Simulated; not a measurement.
Program: an electronic-structure code. Geometries: PBE0-D4/def2-TZVP. ΔE: electronic, gas phase. CCSD(T)/CBS is the MP2 limit (def2-TZVPP, def2-QZVPP) plus CCSD(T) − MP2 in def2-TZVPP, frozen cores. DFT in def2-TZVPP. B3LYP here is the variant with VWN-RPA as its local correlation; programs differ in this. For Ge outer-core shells are correlated without core-valence functions, which leaves a few kJ/mol of doubt a bond. Scalar relativity is left out up to krypton. Each species was taken in one conformer, which may not be the lowest.

Reaction (redistribution): `C[O][AlH][GeH3]` + `F[SiH2][SiH](F)S` → `F[SiH2][AlH][GeH3]` + `CO[SiH](F)S`

```tsv
level	ΔE (kJ/mol)	difference from CCSD(T)/CBS
PBE-D4	28.8	7.4
r2SCAN-D4	25.7	4.3
ωB97M-V	23.6	2.2
r2SCAN	25.2	3.8
B3LYP	25.1	3.7
CCSD/def2-TZVPP	18.4	-3.0
CCSD(T)/def2-TZVPP	20.3	-1.1
MP2/def2-QZVPP	24.9	3.5
SCS-MP2/def2-QZVPP	23.2	1.8
CCSD/CBS(def2)	19.5	-1.9
CCSD(T)/CBS	21.4	0
```

Largest T1 diagnostic among the species: 0.013.

In def2-TZVPP, CCSD(T) changes the Hartree–Fock value by +9.8 kJ/mol (the triples alone add +1.9 kJ/mol) and MP2 changes it by +13.8 kJ/mol. From PBE to PBE0 (25 % exact exchange), in def2-TZVPP and without D4, ΔE moves by −5.7 kJ/mol.

CCSD(T)/CBS has its own doubt, a few kJ/mol and more with outer-core shells, so smaller differences from it don't rank the levels.

Wall times of runs on species here (9 to 11 atoms): PBE-D4/def2-TZVPP single point (4 runs), 2.5 to 2.8 s each; B97M-V/def2-TZVPP single point (2 runs), 8 to 9.5 s each; MP2/def2-QZVPP single point (4 runs), 19 to 25 s each; CCSD(T)/def2-TZVPP single point (4 runs), 95 s to 3.1 min each. They ran on 4 threads of Arm Neoverse V1 or Intel Xeon at 2.8 GHz. The hosts were shared with other jobs. The program was a development build.
